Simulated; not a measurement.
The numbers below are computed, except where a source is named.
Species: the fermium ion Fm2+. Configuration: [Rn] 5f11 7f1 (not the ground configuration). Code: a radial shooting solver on a logarithmic mesh with Libxc functionals. Model: Dirac Kohn-Sham, PBE, spin-unpolarised, spherical densities, finite nucleus; open shells are shared between the two j in proportion to 2j + 1; Fermi nuclear charge, rms radius 5.89 fm (estimated from 0.836 A^(1/3) + 0.57 fm).

Unscreened Slater integrals over Kohn-Sham orbitals (eV). Large and small components are both included.

integral            value
F0(7f7/2,7f7/2)    2.4390
F2(7f7/2,7f7/2)    1.2510
F4(7f7/2,7f7/2)   0.86963
F6(7f7/2,7f7/2)   0.66976
F0(7f7/2,7f5/2)    2.4423
F2(7f7/2,7f5/2)    1.2544
F4(7f7/2,7f5/2)   0.87229
G2(7f7/2,7f5/2)    1.2540
G4(7f7/2,7f5/2)   0.87212
G6(7f7/2,7f5/2)   0.67170
F0(7f7/2,5f7/2)    3.5394
F2(7f7/2,5f7/2)   0.28477
F4(7f7/2,5f7/2)   0.10656
F6(7f7/2,5f7/2)  0.065174
G0(7f7/2,5f7/2)  0.080001
G2(7f7/2,5f7/2)  0.086183
G4(7f7/2,5f7/2)  0.065906
G6(7f7/2,5f7/2)  0.051177
F0(7f7/2,5f5/2)    3.5427
F2(7f7/2,5f5/2)   0.27565
F4(7f7/2,5f5/2)   0.10296
G2(7f7/2,5f5/2)  0.085408
G4(7f7/2,5f5/2)  0.064893
G6(7f7/2,5f5/2)  0.050320
F0(7f5/2,7f5/2)    2.4457
F2(7f5/2,7f5/2)    1.2581
F4(7f5/2,7f5/2)   0.87521
F0(7f5/2,5f7/2)    3.5404
F2(7f5/2,5f7/2)   0.28175
F4(7f5/2,5f7/2)   0.10354
G2(7f5/2,5f7/2)  0.080034
G4(7f5/2,5f7/2)  0.061691
G6(7f5/2,5f7/2)  0.048017
F0(7f5/2,5f5/2)    3.5435
F2(7f5/2,5f5/2)   0.27226
F4(7f5/2,5f5/2)  0.099634
G0(7f5/2,5f5/2)  0.073098
G2(7f5/2,5f5/2)  0.078904
G4(7f5/2,5f5/2)  0.060475
F0(5f7/2,5f7/2)    22.968
F2(5f7/2,5f7/2)    11.353
F4(5f7/2,5f7/2)    7.4026
F6(5f7/2,5f7/2)    5.4326
F0(5f7/2,5f5/2)    23.300
F2(5f7/2,5f5/2)    11.527
F4(5f7/2,5f5/2)    7.5209
G2(5f7/2,5f5/2)    11.507
G4(5f7/2,5f5/2)    7.5105
G6(5f7/2,5f5/2)    5.5145
F0(5f5/2,5f5/2)    23.646
F2(5f5/2,5f5/2)    11.718
F4(5f5/2,5f5/2)    7.6536

Cost: the calculation behind this needed 0.24 s of wall time on one thread (processor not recorded).
